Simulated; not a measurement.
Consider the ligand exchange at the Si–C bond: `CC(F)[SiH2]N` + `OCO` → `N[SiH2]OCO` + `CCF`.

Program: an electronic-structure code. Geometries: PBE0-D4/def2-TZVP. ΔE: electronic, gas phase. CBS: MP2 limit from def2 TZ/QZ plus the TZ coupled-cluster correction, frozen cores. This one scheme is used for every species. DFT in def2-TZVPP. B3LYP here is the variant with VWN-RPA as its local correlation; programs differ in this. One conformer a species, not always the lowest.

`CC(F)[SiH2]N`:

Z-matrix (Å, degrees):
```
C
C 1 1.509
H 1 1.093 2 110.9
H 1 1.093 2 111.2 3 -120.5
H 1 1.093 2 109.8 3 119.4
F 2 1.405 1 109.0 3 57.7
Si 2 1.899 1 114.3 3 177.7
H 2 1.097 1 109.7 3 -58.6
N 7 1.719 2 110.5 1 58.9
H 7 1.485 2 109.5 1 176.7
H 7 1.491 2 106.2 1 -64.4
H 9 1.006 7 121.9 2 -81.5
H 9 1.005 7 120.1 2 129.3
```

`OCO`:

```xyz
7

O     1.094   -0.045   -0.536
C    -0.280    0.034   -0.298
O    -0.601   -0.015    1.060
H     1.511    0.715   -0.117
H    -0.717   -0.802   -0.853
H    -0.705    0.976   -0.660
H    -0.301   -0.862    1.405
```

`N[SiH2]OCO`:

Z-matrix (Å, degrees):
```
Si
O 1 1.660
N 1 1.702 2 112.2
H 1 1.482 2 110.4 3 -118.0
H 1 1.487 2 106.2 3 120.1
C 2 1.395 1 122.4 3 -153.9
H 3 1.007 1 121.7 2 64.1
H 3 1.006 1 120.6 2 -86.0
O 6 1.396 2 112.7 1 -66.1
H 6 1.096 2 106.7 1 171.1
H 6 1.096 2 111.1 1 51.7
H 9 0.962 6 108.2 2 -63.4
```

`CCF`:

Cartesian coordinates in Å:
```
C 0.202 -0.720 0.183
C -0.243 0.659 -0.218
F 0.515 1.615 0.441
H -0.398 -1.470 -0.339
H 0.080 -0.869 1.257
H 1.251 -0.878 -0.074
H -1.291 0.836 0.042
H -0.116 0.826 -1.292
```

Is it downhill or uphill in electronic energy at CCSD(T)/CBS, and by how much? (Best estimate.)

The program gave: Downhill: ΔE = -124.7 kJ/mol.

What do these levels give: r2SCAN-D4, PBE0-D4, ωB97X-V, B2PLYP, PBE, PBE0, B3LYP, MP2/def2-TZVPP, SCS-MP2/def2-TZVPP, CCSD(T)/def2-TZVPP, MP2/def2-QZVPP, MP2/CBS(def2)? (Best estimate.)

The calculation gave: r2SCAN-D4 -123.8, PBE0-D4 -117.3, ωB97X-V -123.2, B2PLYP -129.3, PBE -113.0, PBE0 -118.7, B3LYP -127.2, MP2/def2-TZVPP -129.5, SCS-MP2/def2-TZVPP -131.5, CCSD(T)/def2-TZVPP -126.3, MP2/def2-QZVPP -129.0, MP2/CBS(def2) -127.8 kJ/mol.

Largest T1 diagnostic among the species: 0.011.

From PBE to PBE0 (25 % exact exchange), in def2-TZVPP and without D4, ΔE moves by −5.7 kJ/mol. In def2-TZVPP, CCSD(T) changes the Hartree–Fock value by +17.4 kJ/mol (the triples alone add +2.1 kJ/mol) and MP2 changes it by +14.3 kJ/mol.

Wall times of runs on species here (7 to 13 atoms): PBE0-D4/def2-TZVPP single point (4 runs), 1 to 3.5 s each on 2 to 4 threads; CCSD(T)/def2-QZVPP single point, 3.1 s on one NVIDIA H100 GPU, with 2 threads; wB97X-V/def2-TZVPP single point (4 runs), 2.7 to 9 s each on 2 to 4 threads; PBE0-D4/def2-TZVP relaxation (4 runs), 6 to 52 s each on 2 to 4 threads; MP2/def2-QZVPP single point (3 runs), 10 to 43 s each on 2 to 4 threads; CCSD(T)/def2-TZVPP single point (4 runs), 9.5 s to 4.6 min each on 2 to 4 threads. They ran on AMD EPYC 7R13 or Arm Neoverse V1 (where recorded). Some hosts and some GPUs were shared, and the program was a development build.
